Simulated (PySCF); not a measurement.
PySCF job for Ga(H)2(OH)(MeCN) (C2H6GaNO), SMILES CC#N.[OH][GaH2] (of its parts, which are bonded in the computed structure), neutral, multiplicity 1, PBE/def2-TZVP. The structure is a stationary point at PBE-D3(BJ)/def2-SVP. The structure was generated by enumeration; whether it is a known compound was not checked.

```python
import numpy as np
from pyscf import gto, scf, dft, lo
from pyscf.data import radii
from pyscf.prop.polarizability import rks as pol

mol = gto.M(
    atom='''
    Ga   -1.21511718    0.22705553    0.14294698
    H    -1.54776953   -0.81755054    1.27852771
    H    -1.83604387    0.24011285   -1.31715608
    O    -0.64325050    1.82754756    0.82773070
    H    -0.64510153    2.51240480    0.13566348
    C     3.24028239   -1.44540196   -0.61435737
    C     1.86894937   -0.98758922   -0.48477019
    N     0.76976971   -0.61463622   -0.37365989
    H     3.93016908   -0.69799566   -0.17448101
    H     3.49827499   -1.58688950   -1.68253124
    H     3.37132872   -2.40878338   -0.08284015
    ''',
    basis='def2-TZVP',
    charge=0,
    spin=0,
    max_memory=1600,
    verbose=4,
)
mf = dft.RKS(mol, xc='pbe').density_fit(auxbasis='def2-universal-jkfit')
mf.grids.level = 3
mf.conv_tol = 1e-10
mf.max_cycle = 100
mf.kernel()
mf.analyze()

# [left out here: the lines that compute and print the populations, bond orders and multipoles]
```

Output:

```
[...]
MO #148 energy= 2.68417804534642   occ= 0
MO #149 energy= 2.69426564261184   occ= 0
MO #150 energy= 2.74052441579774   occ= 0
MO #151 energy= 2.76003261377572   occ= 0
MO #152 energy= 2.79886081819622   occ= 0
MO #153 energy= 2.80056254929204   occ= 0
MO #154 energy= 2.83729870129512   occ= 0
MO #155 energy= 2.84312071909878   occ= 0
MO #156 energy= 2.90489941365545   occ= 0
MO #157 energy= 2.93478899900172   occ= 0
MO #158 energy= 3.00713069476282   occ= 0
MO #159 energy= 3.01594982319242   occ= 0
MO #160 energy= 3.12144413465419   occ= 0
MO #161 energy= 3.18957025247933   occ= 0
MO #162 energy= 3.18990510352698   occ= 0
MO #163 energy= 3.29662458114714   occ= 0
MO #164 energy= 3.36432092388067   occ= 0
MO #165 energy= 3.39773082666433   occ= 0
MO #166 energy= 3.46718039941488   occ= 0
MO #167 energy= 3.48529844820275   occ= 0
MO #168 energy= 3.49740661680388   occ= 0
MO #169 energy= 3.50086296902774   occ= 0
MO #170 energy= 3.7181519484072    occ= 0
MO #171 energy= 3.78427884971415   occ= 0
MO #172 energy= 3.79541947635488   occ= 0
MO #173 energy= 3.81400733576313   occ= 0
MO #174 energy= 3.82151134252959   occ= 0
MO #175 energy= 3.83681077572805   occ= 0
MO #176 energy= 3.96574519373687   occ= 0
MO #177 energy= 4.10471490851516   occ= 0
MO #178 energy= 4.24141949586219   occ= 0
MO #179 energy= 4.24951515577529   occ= 0
MO #180 energy= 4.37192378988485   occ= 0
MO #181 energy= 4.41368458954303   occ= 0
MO #182 energy= 4.42243265470111   occ= 0
MO #183 energy= 4.51684926687447   occ= 0
MO #184 energy= 4.51823392591763   occ= 0
MO #185 energy= 4.69357826382898   occ= 0
MO #186 energy= 4.99779048818484   occ= 0
MO #187 energy= 5.02716363559368   occ= 0
MO #188 energy= 5.04071780686941   occ= 0
MO #189 energy= 5.07608414561608   occ= 0
MO #190 energy= 5.10745615841576   occ= 0
MO #191 energy= 5.163707078508     occ= 0
MO #192 energy= 5.25860532711665   occ= 0
MO #193 energy= 5.32833359748643   occ= 0
MO #194 energy= 5.39762097682431   occ= 0
MO #195 energy= 5.51956732389399   occ= 0
MO #196 energy= 5.52215400198665   occ= 0
MO #197 energy= 5.73683065629929   occ= 0
MO #198 energy= 5.978883962904     occ= 0
MO #199 energy= 6.0765294037884    occ= 0
MO #200 energy= 6.27867640465594   occ= 0
MO #201 energy= 6.43922355178104   occ= 0
MO #202 energy= 6.47566196641002   occ= 0
MO #203 energy= 6.71977921166116   occ= 0
MO #204 energy= 6.90408871464384   occ= 0
MO #205 energy= 22.0128412440948   occ= 0
MO #206 energy= 23.0703171949211   occ= 0
MO #207 energy= 32.0432063542792   occ= 0
MO #208 energy= 43.0972652695215   occ= 0
 ** Mulliken pop on meta-lowdin orthogonal AOs  **
 ** Mulliken pop  **
pop of  0 Ga 1s           1.99997
pop of  0 Ga 2s           1.99961
pop of  0 Ga 3s           1.99759
pop of  0 Ga 4s           1.03388
pop of  0 Ga 5s           0.00651
pop of  0 Ga 6s           0.00086
pop of  0 Ga 2px          1.99995
pop of  0 Ga 2py          1.99995
pop of  0 Ga 2pz          1.99995
pop of  0 Ga 3px          1.99983
pop of  0 Ga 3py          1.99984
pop of  0 Ga 3pz          1.99988
pop of  0 Ga 4px          0.39438
pop of  0 Ga 4py          0.46140
pop of  0 Ga 4pz          0.73318
pop of  0 Ga 5px          0.00393
pop of  0 Ga 5py          0.00712
pop of  0 Ga 5pz          0.00910
pop of  0 Ga 6px          0.00028
pop of  0 Ga 6py          0.00016
pop of  0 Ga 6pz          0.00011
pop of  0 Ga 3dxy         1.99820
pop of  0 Ga 3dyz         1.99711
pop of  0 Ga 3dz^2        1.99734
pop of  0 Ga 3dxz         1.99770
pop of  0 Ga 3dx2-y2      1.99751
pop of  0 Ga 4dxy         0.00356
pop of  0 Ga 4dyz         0.00341
pop of  0 Ga 4dz^2        0.00216
pop of  0 Ga 4dxz         0.00159
pop of  0 Ga 4dx2-y2      0.00229
pop of  0 Ga 5dxy         0.00248
pop of  0 Ga 5dyz         0.00213
pop of  0 Ga 5dz^2        0.00111
pop of  0 Ga 5dxz         0.00062
pop of  0 Ga 5dx2-y2      0.00152
pop of  0 Ga 6dxy         0.00050
pop of  0 Ga 6dyz         0.00046
pop of  0 Ga 6dz^2        0.00058
pop of  0 Ga 6dxz         0.00029
pop of  0 Ga 6dx2-y2      0.00055
pop of  0 Ga 4f-3         0.00055
pop of  0 Ga 4f-2         0.00021
pop of  0 Ga 4f-1         0.00016
pop of  0 Ga 4f+0         0.00017
pop of  0 Ga 4f+1         0.00036
pop of  0 Ga 4f+2         0.00050
pop of  0 Ga 4f+3         0.00038
pop of  1 H 1s            1.07886
pop of  1 H 2s            0.00124
pop of  1 H 3s            0.00041
pop of  1 H 2px           0.00018
pop of  1 H 2py           0.00076
pop of  1 H 2pz           0.00098
pop of  2 H 1s            1.09149
pop of  2 H 2s            0.00205
pop of  2 H 3s            0.00083
pop of  2 H 2px           0.00033
pop of  2 H 2py           0.00013
pop of  2 H 2pz           0.00141
pop of  3 O 1s            1.99993
pop of  3 O 2s            1.68482
pop of  3 O 3s            0.00344
pop of  3 O 4s            0.00070
pop of  3 O 5s            0.00006
pop of  3 O 2px           1.84896
pop of  3 O 2py           1.49238
pop of  3 O 2pz           1.66130
pop of  3 O 3px           0.00615
pop of  3 O 3py           0.00451
pop of  3 O 3pz           0.00434
pop of  3 O 4px           0.00007
pop of  3 O 4py           0.00011
pop of  3 O 4pz           0.00030
pop of  3 O 3dxy          0.00034
pop of  3 O 3dyz          0.00304
pop of  3 O 3dz^2         0.00241
pop of  3 O 3dxz          0.00174
pop of  3 O 3dx2-y2       0.00089
pop of  3 O 4dxy          0.00006
pop of  3 O 4dyz          0.00013
pop of  3 O 4dz^2         0.00020
pop of  3 O 4dxz          0.00014
pop of  3 O 4dx2-y2       0.00014
pop of  3 O 4f-3          0.00010
pop of  3 O 4f-2          0.00003
pop of  3 O 4f-1          0.00017
pop of  3 O 4f+0          0.00002
pop of  3 O 4f+1          0.00001
pop of  3 O 4f+2          0.00026
pop of  3 O 4f+3          0.00009
pop of  4 H 1s            0.66797
pop of  4 H 2s            0.00642
pop of  4 H 3s            0.00508
pop of  4 H 2px           0.00206
pop of  4 H 2py           0.00088
pop of  4 H 2pz           0.00143
pop of  5 C 1s            1.99985
pop of  5 C 2s            1.02188
pop of  5 C 3s            0.00299
pop of  5 C 4s            0.00179
pop of  5 C 5s            0.00012
pop of  5 C 2px           1.01656
pop of  5 C 2py           1.14201
pop of  5 C 2pz           1.15517
pop of  5 C 3px           0.00452
pop of  5 C 3py           0.00292
pop of  5 C 3pz           0.00278
pop of  5 C 4px           0.00147
pop of  5 C 4py           0.00046
pop of  5 C 4pz           0.00035
pop of  5 C 3dxy          0.00082
pop of  5 C 3dyz          0.00101
pop of  5 C 3dz^2         0.00145
pop of  5 C 3dxz          0.00023
pop of  5 C 3dx2-y2       0.00128
pop of  5 C 4dxy          0.00014
pop of  5 C 4dyz          0.00007
pop of  5 C 4dz^2         0.00008
pop of  5 C 4dxz          0.00013
pop of  5 C 4dx2-y2       0.00008
pop of  5 C 4f-3          0.00055
pop of  5 C 4f-2          0.00010
pop of  5 C 4f-1          0.00010
pop of  5 C 4f+0          0.00087
pop of  5 C 4f+1          0.00026
pop of  5 C 4f+2          0.00017
pop of  5 C 4f+3          0.00035
pop of  6 C 1s            1.99985
pop of  6 C 2s            0.94857
pop of  6 C 3s            0.00780
pop of  6 C 4s            0.00064
pop of  6 C 5s            0.00024
pop of  6 C 2px           1.00090
pop of  6 C 2py           0.92017
pop of  6 C 2pz           0.91517
pop of  6 C 3px           0.00885
pop of  6 C 3py           0.00320
pop of  6 C 3pz           0.00262
pop of  6 C 4px           0.00091
pop of  6 C 4py           0.00041
pop of  6 C 4pz           0.00026
pop of  6 C 3dxy          0.00148
pop of  6 C 3dyz          0.00015
pop of  6 C 3dz^2         0.00067
pop of  6 C 3dxz          0.00109
pop of  6 C 3dx2-y2       0.00160
pop of  6 C 4dxy          0.00031
pop of  6 C 4dyz          0.00006
pop of  6 C 4dz^2         0.00004
pop of  6 C 4dxz          0.00039
pop of  6 C 4dx2-y2       0.00023
pop of  6 C 4f-3          0.00169
pop of  6 C 4f-2          0.00022
pop of  6 C 4f-1          0.00017
pop of  6 C 4f+0          0.00032
pop of  6 C 4f+1          0.00113
pop of  6 C 4f+2          0.00036
pop of  6 C 4f+3          0.00116
pop of  7 N 1s            1.99989
pop of  7 N 2s            1.44610
pop of  7 N 3s            0.00918
pop of  7 N 4s            0.00060
pop of  7 N 5s            0.00018
pop of  7 N 2px           1.34187
pop of  7 N 2py           1.15118
pop of  7 N 2pz           1.12977
pop of  7 N 3px           0.00286
pop of  7 N 3py           0.00102
pop of  7 N 3pz           0.00067
pop of  7 N 4px           0.00055
pop of  7 N 4py           0.00026
pop of  7 N 4pz           0.00014
pop of  7 N 3dxy          0.00284
pop of  7 N 3dyz          0.00022
pop of  7 N 3dz^2         0.00160
pop of  7 N 3dxz          0.00171
pop of  7 N 3dx2-y2       0.00377
pop of  7 N 4dxy          0.00012
pop of  7 N 4dyz          0.00002
pop of  7 N 4dz^2         0.00007
pop of  7 N 4dxz          0.00007
pop of  7 N 4dx2-y2       0.00015
pop of  7 N 4f-3          0.00056
pop of  7 N 4f-2          0.00007
pop of  7 N 4f-1          0.00005
pop of  7 N 4f+0          0.00010
pop of  7 N 4f+1          0.00036
pop of  7 N 4f+2          0.00011
pop of  7 N 4f+3          0.00035
pop of  8 H 1s            0.81711
pop of  8 H 2s            0.00527
pop of  8 H 3s            0.00292
pop of  8 H 2px           0.00034
pop of  8 H 2py           0.00026
pop of  8 H 2pz           0.00011
pop of  9 H 1s            0.81983
pop of  9 H 2s            0.00516
pop of  9 H 3s            0.00289
pop of  9 H 2px           0.00012
pop of  9 H 2py           0.00004
pop of  9 H 2pz           0.00056
pop of  10 H 1s           0.81861
pop of  10 H 2s           0.00521
pop of  10 H 3s           0.00290
pop of  10 H 2px          0.00008
pop of  10 H 2py          0.00048
pop of  10 H 2pz          0.00015
 [note: PySCF takes these on meta-Lowdin orbitals]
 ** Mulliken atomic charges  **
charge of    0Ga =      0.33909
charge of    1H =     -0.08243
charge of    2H =     -0.09625
charge of    3O =     -0.71686
charge of    4H =      0.31616
charge of    5C =     -0.36056
charge of    6C =      0.17935
charge of    7N =     -0.09645
charge of    8H =      0.17398
charge of    9H =      0.17141
charge of   10H =      0.17257
Dipole moment(X, Y, Z, Debye):  6.36550, -2.73338, -2.52069
Mulliken charges [ 0.2594 -0.1056 -0.1219 -0.5509  0.2836 -0.2507 -0.0914  0.0472  0.1788
  0.1749  0.1765] spin [0. 0. 0. 0. 0. 0. 0. 0. 0. 0. 0.]
lowdin charges [-0.0212 -0.0959 -0.1041 -0.2499  0.1564 -0.2598 -0.1241  0.2046  0.1657
  0.1638  0.1646] spin [0. 0. 0. 0. 0. 0. 0. 0. 0. 0. 0.]
meta_lowdin charges [ 0.3391 -0.0824 -0.0962 -0.7169  0.3162 -0.3606  0.1794 -0.0965  0.174
  0.1714  0.1726] spin [0. 0. 0. 0. 0. 0. 0. 0. 0. 0. 0.]
IAO charges [ 0.5033 -0.145  -0.1592 -0.7619  0.3324 -0.4603  0.2094 -0.1283  0.2046
  0.2018  0.2031] spin [0. 0. 0. 0. 0. 0. 0. 0. 0. 0. 0.]
bond order Ga1-H2: Mayer 0.925, Wiberg (Lowdin) 0.939
bond order Ga1-H3: Mayer 0.897, Wiberg (Lowdin) 0.938
bond order Ga1-O4: Mayer 1.087, Wiberg (Lowdin) 1.493
bond order Ga1-H5: Mayer 0.019, Wiberg (Lowdin) 0.102
bond order O4-H5: Mayer 0.907, Wiberg (Lowdin) 1.054
bond order Ga1-C7: Mayer 0.013, Wiberg (Lowdin) 0.130
bond order C6-C7: Mayer 0.997, Wiberg (Lowdin) 1.417
bond order Ga1-N8: Mayer 0.352, Wiberg (Lowdin) 0.623
bond order C6-N8: Mayer 0.047, Wiberg (Lowdin) 0.237
bond order C7-N8: Mayer 2.724, Wiberg (Lowdin) 3.079
bond order C6-H9: Mayer 0.933, Wiberg (Lowdin) 0.859
bond order C7-H9: Mayer 0.001, Wiberg (Lowdin) 0.106
bond order C6-H10: Mayer 0.934, Wiberg (Lowdin) 0.861
bond order C7-H10: Mayer 0.002, Wiberg (Lowdin) 0.106
bond order C6-H11: Mayer 0.934, Wiberg (Lowdin) 0.860
bond order C7-H11: Mayer 0.002, Wiberg (Lowdin) 0.106
dipole / D [ 6.3655 -2.7334 -2.5207] traceless quadrupole (Buckingham) / D A [[ 15.5504 -11.8774  -4.1961]
 [-11.8774  -2.8356  -2.9273]
 [ -4.1961  -2.9273 -12.7148]]
ESP charges [ 0.5351 -0.1758 -0.2172 -0.6783  0.3445 -0.6596  0.482  -0.342   0.2434
  0.2311  0.2368]
Isotropic polarizability 68.1359115243
Polarizability anisotropy 24.4410128294
 [note: both in bohr^3. PySCF takes this anisotropy from the diagonal elements alone (xx 84.21, yy 62.43, zz 57.77), so it depends on the axes; the rotation-invariant anisotropy also includes xy -11.18, xz -4.08, yz 1.67 and is larger]
```

The run converged.
